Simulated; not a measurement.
Values are calculated unless marked as measured or tabulated.
Species: Co IV. Configuration: [Ne] 3s2 3p5.5 3d6 4f0.5 (fractional occupations, a model configuration).

Code: a radial shooting solver on a logarithmic mesh with Libxc functionals. Model: non-relativistic Kohn-Sham, r2SCAN, spin-polarised, spherical densities, point nucleus; open shells are filled with parallel spins first; meta-GGA in the generalised Kohn-Sham scheme.

Energy parts (hartree):
part                       energy
total                 -1378.78195
kinetic                1377.82912
electron-nucleus      -3245.53518
Hartree                 546.81559
exchange-correlation    -57.89148

Orbitals (lengths in bohr, moments of r in powers of bohr; r(max) is where P^2 peaks):
| orbital | occ. | eigenvalue (hartree) | <r^4> | r(max) | <r> | <1/r> |
|---|---|---|---|---|---|---|
| 1s up | 1 | -278.9352 | 0.00004822 | 0.03751 | 0.05692 | 26.51 |
| 1s down | 1 | -278.9219 | 0.00004821 | 0.03751 | 0.05692 | 26.51 |
| 2s up | 1 | -34.61604 | 0.01082 | 0.2159 | 0.2584 | 5.719 |
| 2s down | 1 | -34.49245 | 0.01069 | 0.2157 | 0.2578 | 5.732 |
| 2p up | 3 | -30.22731 | 0.008017 | 0.1733 | 0.2263 | 5.660 |
| 2p down | 3 | -30.12572 | 0.007900 | 0.1732 | 0.2257 | 5.671 |
| 3s up | 1 | -5.60548 | 0.7384 | 0.6719 | 0.7698 | 1.834 |
| 3s down | 1 | -5.32616 | 0.7688 | 0.6745 | 0.7764 | 1.813 |
| 3p up | 3 | -4.26154 | 0.9394 | 0.6759 | 0.7979 | 1.715 |
| 3p down | 2.5 | -3.98381 | 0.9992 | 0.6797 | 0.8077 | 1.693 |
| 3d up | 5 | -2.04280 | 2.050 | 0.6454 | 0.8873 | 1.439 |
| 3d down | 1 | -1.77600 | 2.560 | 0.6557 | 0.9243 | 1.399 |
| 4f up | 0.5 | -0.38739 | 944.4 | 4.290 | 4.762 | 0.2386 |

The highest occupied level is 4f up at -10.541 eV. Summed over all electrons, <r^2> = 24.67 bohr^2, which gives a Langevin (diamagnetic) susceptibility term of -19.5 x 10^-6 cm^3/mol. The density falls to 0.001 e/bohr^3 at r = 2.93 bohr. Virial ratio -V/T = 2.00069. The spin density at the nucleus is -0.491 e/bohr^3 (1s -0.373, 2s -2.413, 3s 2.295), a Fermi contact field of -25.7 T. Spin moment in Bohr magnetons: 5.

The run behind this needed 0.18 s of wall time on one thread (processor not recorded).
